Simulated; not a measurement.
Ionisation ladder of thallium, from Tl LXVII to Tl LXXXI. Each ion is in the ground configuration listed by NIST, and IE = E(next ion) - E(this ion), with E = 0 for the bare nucleus. All-electron calculation, scalar-relativistic Kohn-Sham, exchange-only LDA, spin-polarised, spherical densities, point nucleus; open shells are filled with parallel spins first (spin-orbit coupling, left out, can overturn this in heavy ions). Program: a radial shooting solver on a logarithmic mesh with Libxc functionals.

species     configuration  E (hartree)  IE, Delta-SCF (eV)  -e(HOMO) (eV)     HOMO  <r> HOMO (bohr)  IE, NIST (eV)    kind  error (eV)
Tl LXVII     [Ne] 3s2 3p3  -15037.3356              7743.0         7677.6    3p up            0.163           7570  theory      +173.0
Tl LXVIII    [Ne] 3s2 3p2  -14752.7840              7881.2         7816.0    3p up            0.163           8260  theory      -378.8
Tl LXIX      [Ne] 3s2 3p1  -14463.1552              8017.2         7953.2    3p up            0.162           8420  theory      -402.8
Tl LXX           [Ne] 3s2  -14168.5272              8753.8         8696.2       3s            0.163           8730  theory       +23.8
Tl LXXI          [Ne] 3s1  -13846.8308              8904.2         8845.9    3s up            0.163           8880  theory       +24.2
Tl LXXII             [Ne]  -13519.6057             19668.8        19494.1       2p           0.0612          19070  theory      +598.8
Tl LXXIII    [He] 2s2 2p5  -12796.7896               20036        19862.4  2p down           0.0609          19440  theory      +595.8
Tl LXXIV     [He] 2s2 2p4  -12060.4872               20395          20226  2p down           0.0605          19840  theory      +555.5
Tl LXXV      [He] 2s2 2p3  -11310.9676               20884          20703    2p up           0.0601          20210  theory      +674.4
Tl LXXVI     [He] 2s2 2p2  -10543.4805               21262          21081    2p up           0.0598          22780  theory     -1518.5
Tl LXXVII    [He] 2s2 2p1   -9762.1337               21631          21455    2p up           0.0595          23250  theory     -1618.8
Tl LXXVIII       [He] 2s2   -8967.2027               23903          23764       2s           0.0661          23850  theory       +52.8
Tl LXXIX         [He] 2s1   -8088.7898               24281          24139    2s up           0.0659        24234.1  theory       +46.9
Tl LXXX              [He]   -7196.4807               97112          96546       1s           0.0162        96783.2  theory      +328.7
Tl LXXXI              1s1   -3627.6832               98714          98143    1s up           0.0161        98592.1  theory      +122.2

Reference values: NIST Atomic Spectra Database (exp. = measured, semi-emp. = semi-empirical, theory = theoretical value adopted there). The ionisation energy per charge of the ion left behind rises most, in proportion, at Tl LXXX ([He]), from 307.35 to 1213.9 eV. Open shells are spherical and high-spin; term and fine-structure splittings are not resolved. Spin-orbit splitting is averaged out at the scalar-relativistic level. Nuclear size, the Breit interaction and QED, all absent here, shift the 1s and 2s values of heavy ions.

Time and hardware: 15 timed runs behind this took 0.02 to 0.12 s of wall time each (median 0.07 s), on one thread (processor not recorded).
